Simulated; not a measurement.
Two isomers of CH6BIOSi: A = `CB(O)[SiH2]I`, B = `CB[SiH](O)I`.

Isolated molecules relaxed with PBE0-D4/def2-TZVP; ΔE leaves out vibrations. CBS: MP2 limit from def2 TZ/QZ plus the TZ coupled-cluster correction, frozen cores. DFT in def2-TZVPP. B3LYP here is the variant with VWN-RPA as its local correlation; programs differ in this. Elements past krypton have def2 core potentials. For I outer-core shells are correlated without core-valence functions, which leaves a few kJ/mol of doubt a bond. Each species was taken in one conformer, which may not be the lowest.

**Question.** Which isomer does CCSD(T)/CBS put lower? Give the gap. (An estimate is asked.)

**Answer.** The program gave: A, by 42.5 kJ/mol.

**Question.** Give E(B) − E(A) in kJ/mol with r2SCAN-D4, PBE0-D4, CCSD/def2-TZVPP, B3LYP-D4, B2PLYP, MP2/def2-TZVPP, ωB97M-V. (An estimate is asked.)

**Answer.** The program gave: r2SCAN-D4 42.0, PBE0-D4 46.9, CCSD/def2-TZVPP 45.2, B3LYP-D4 43.2, B2PLYP 44.1, MP2/def2-TZVPP 41.7, ωB97M-V 44.8. None reverses the order clearly.

Largest T1 diagnostic: 0.011.

Wall-clock times of runs on species here (11 atoms): PBE0-D4/def2-TZVPP single point (2 runs), 1.9 to 3.2 s each; CCSD(T)/def2-TZVPP single point (2 runs), 2.2 to 4.7 min each. They ran on 4 threads of Arm Neoverse V2 or Intel Xeon Platinum 8559C. The hosts were shared, and the program was a development build.
